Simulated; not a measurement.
Reactions of CH₅BCl₂Sn, SMILES `B[CH2][SnH]([Cl])[Cl]`.

Isolated molecules relaxed with PBE0-D4/def2-TZVP; ΔE leaves out vibrations. CBS: MP2 limit from def2 TZ/QZ plus the TZ coupled-cluster correction, frozen cores. This one scheme is used for every species, atoms too. Functionals use def2-TZVPP. Open shells (•) are unrestricted, without spin–orbit coupling. Spin–orbit coupling would lower the free atoms: a little for B, C, Cl; strongly for Sn. Elements past krypton have def2 core potentials. For Ga, Ge, Se, Sn outer-core shells are correlated without core-valence functions, so the limit isn't a true one: a few kJ/mol of doubt a bond, and 10 to 20 or more in all where bonds break to atoms. Scalar relativity is left out up to krypton. Each species was taken in one conformer, which may not be the lowest.

```json
{"reaction": "`B[CH2][SnH]([Cl])[Cl]` + `[NH2][GeH3]` → `BC[NH][GeH3]` + `[Cl][SnH2][Cl]`", "HF/CBS(def2) (kcal/mol)": "27.5", "PBE-D4 (kcal/mol)": "22.5", "ωB97X-V (kcal/mol)": "24.9", "MP2/CBS(def2) (kcal/mol)": "30.6"}
{"reaction": "`B[CH2][SnH]([Cl])[Cl]` + CH₃SH → `C[S][SnH]([Cl])[Cl]` + `BC`", "HF/CBS(def2) (kcal/mol)": "-12.9", "PBE-D4 (kcal/mol)": "-12.8", "ωB97X-V (kcal/mol)": "-12.2", "MP2/CBS(def2) (kcal/mol)": "-11.8"}
{"reaction": "`B[CH2][SnH]([Cl])[Cl]` + `NCF` → `[F][SnH]([Cl])[Cl]` + `BCCN`", "HF/CBS(def2) (kcal/mol)": "-10.0", "PBE-D4 (kcal/mol)": "-5.8", "ωB97X-V (kcal/mol)": "-7.7", "MP2/CBS(def2) (kcal/mol)": "-6.8"}
{"reaction": "`B[CH2][SnH]([Cl])[Cl]` + `F[C]1=[CH][GeH2]1` → `B[CH2][SnH2][Cl]` + `F[C]1=[C](Cl)[GeH2]1`", "HF/CBS(def2) (kcal/mol)": "41.4", "PBE-D4 (kcal/mol)": "32.6", "ωB97X-V (kcal/mol)": "36.5", "MP2/CBS(def2) (kcal/mol)": "38.3"}
{"reaction": "`B[CH2][SnH]([Cl])[Cl]` + `[GaH2][SeH]` → `[Cl][SnH]([Cl])[SeH]` + `B[CH2][GaH2]`", "HF/CBS(def2) (kcal/mol)": "8.7", "PBE-D4 (kcal/mol)": "7.1", "ωB97X-V (kcal/mol)": "8.2", "MP2/CBS(def2) (kcal/mol)": "8.0"}
{"reaction": "`B[CH2][SnH]([Cl])[Cl]` + `[NH2][GeH3]` → `[Cl][SnH2][Cl]` + `B[CH2][GeH2][NH2]`", "HF/CBS(def2) (kcal/mol)": "2.2", "PBE-D4 (kcal/mol)": "1.5", "ωB97X-V (kcal/mol)": "1.6", "MP2/CBS(def2) (kcal/mol)": "3.7"}
{"reaction": "`B[CH2][SnH]([Cl])[Cl]` + `[CH3][GeH2][SH]` → `[SH][SnH]([Cl])[Cl]` + `B[CH2][GeH2][CH3]`", "HF/CBS(def2) (kcal/mol)": "1.5", "PBE-D4 (kcal/mol)": "-1.3", "ωB97X-V (kcal/mol)": "0.0", "MP2/CBS(def2) (kcal/mol)": "0.0"}
{"reaction": "`B[CH2][SnH]([Cl])[Cl]` + H₂ → `[Cl][SnH2][Cl]` + `BC`", "HF/CBS(def2) (kcal/mol)": "-8.9", "PBE-D4 (kcal/mol)": "0.2", "ωB97X-V (kcal/mol)": "-2.1", "MP2/CBS(def2) (kcal/mol)": "4.3"}
{"reaction": "`B[CH2][SnH]([Cl])[Cl]` → B• + C• + 2 Cl• + 5 H• + Sn•", "HF/CBS(def2) (kcal/mol)": "584.9", "PBE-D4 (kcal/mol)": "778.5", "ωB97X-V (kcal/mol)": "775.2", "MP2/CBS(def2) (kcal/mol)": "783.5"}
{"reaction": "`B[CH2][SnH]([Cl])[Cl]` + H₂Se → `[Cl][SnH]([Cl])[SeH]` + `BC`", "HF/CBS(def2) (kcal/mol)": "-18.1", "PBE-D4 (kcal/mol)": "-15.1", "ωB97X-V (kcal/mol)": "-14.7", "MP2/CBS(def2) (kcal/mol)": "-14.5"}
```

Problem. Give the CCSD(T)/CBS values in the same order. (Estimate.)

Solution. Computed: 28.5, -11.3, -7.1, 37.9, 8.2, 3.0, -0.1, 1.6, 773.8, -14.1 kcal/mol.

Largest T1 diagnostic: 0.014, for B•.

Wall-clock times of runs on species here (2 to 13 atoms): PBE-D4/def2-TZVPP single point (22 runs), 0.1 to 6.5 s each on 2 to 4 threads; PBE0-D4/def2-TZVPP single point (22 runs), 0.05 to 12 s each on 2 to 4 threads; wB97X-V/def2-TZVPP single point (22 runs), 0.15 to 17 s each on 2 to 4 threads; PBE0-D4/def2-TZVP relaxation (22 runs), 0.15 to 84 s each on 2 to 4 threads, plus one NVIDIA H100 GPU for one of the runs; CCSD(T)/def2-TZVPP single point (22 runs), 0.1 s to 7.2 min each on 2 to 4 threads, plus one NVIDIA H100 GPU for 3 of the runs; PBE0-D4/def2-TZVP vibrational analysis (18 runs), 0.15 s to 4.1 min each on 2 to 4 threads, plus one NVIDIA H100 GPU for one of the runs. They ran on various AMD EPYC, Arm Neoverse and Intel Xeon processors (where recorded). Some hosts and some GPUs were shared with other jobs. The program was a development build.
